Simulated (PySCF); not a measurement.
**Question.** What does the GFN2-xTB structure of `C#C/C(F)=C\C1=NCC1` look like in three dimensions?

**Answer.** 
```
atom  x, y, z in Å
C1    -2.4561    1.0414   -1.1351
C2    -2.0818    0.0753   -0.5257
C3    -1.7250   -1.0863    0.1883
F4    -2.7504   -1.9357    0.4113
C5    -0.5013   -1.4010    0.6433
C6     0.6471   -0.5727    0.4592
N7     1.8614   -0.7878    0.8568
C8     2.3244    0.4800    0.2769
C9     0.8809    0.7523   -0.2050
H10   -2.7467    1.8983   -1.6667
H11   -0.3543   -2.3269    1.1804
H12    3.0689    0.3315   -0.5039
H13    2.7138    1.1631    1.0306
H14    0.3799    1.6037    0.2506
H15    0.7348    0.7728   -1.2829
```

Any rigid rotation of these coordinates is as good. Atoms count from 1 in this order. Of the pairs four or more bonds apart, C2···C9 is among the closest relative to their van der Waals radii: 3.06 Å, 90 % of the sum of Bondi's values. The C–C distances run from 1.202 Å (C1≡C2, drawn triple) to 1.546 Å (C8–C9, drawn single), a spread of 0.344 Å. The 4-membered ring C6–N7–C8–C9 has internal angles of 81.5° to 97.8°; it is planar, 0.00 Å rms from its mean plane, widest ring torsion 0°. The 9 heavy atoms lie in one plane (0.000 Å rms).

Bonds between heavy atoms (Å): C1≡C2 1.202, C2–C3 1.409, C3–F4 1.350, C3=C5 1.343, C5–C6 1.428, C6=N7 1.296, N7–C8 1.469, C8–C9 1.546, C6–C9 1.500.

The geometry is computed with GFN2-xTB (gas phase).

Point group: Cs (tolerance 0.08 Å). Whether it is a minimum is left open (no frequencies). One conformer, not necessarily the lowest (C3–C5–C6–N7 180°).

The B3LYP/pcJ-1 indirect spin-spin coupling run behind this (15 atoms in its input) took 1.9 min of wall time on one thread (processor not recorded).
